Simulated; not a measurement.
Correlation energies from several functionals, in hartree. Species: N [He] 2s2 2p3; Dy51+ [Ne] 3s2 3p3. All-electron calculation, non-relativistic Kohn-Sham, r2SCAN, spin-polarised, spherical densities, point nucleus; meta-GGA in the generalised Kohn-Sham scheme. Program: a radial shooting solver on a logarithmic mesh with Libxc functionals. Every spin shell is full or empty, so the densities are truly spherical. Functionals are evaluated on that one density, not self-consistently.

\begin{tabular}{lrr}
functional & N & Dy51+ \\ \hline
PW92 & -0.42656 & -1.8851 \\
Wigner & -0.26713 & -0.75813 \\
PBE & -0.17914 & -0.65915 \\
PBEsol & -0.21512 & -0.79166 \\
LYP & -0.19215 & -0.76742 \\
PW91 & -0.19738 & -0.81042 \\
SCAN & -0.18019 & -0.68540 \\
B95 & -0.19093 & -1.0789 \\
Tao-Mo & -0.15283 & -0.61715 \\
\end{tabular}

Cost: of two timed runs behind this, the shorter needed 0.26 s of wall time and the longer 0.28 s, on one thread (processor not recorded).
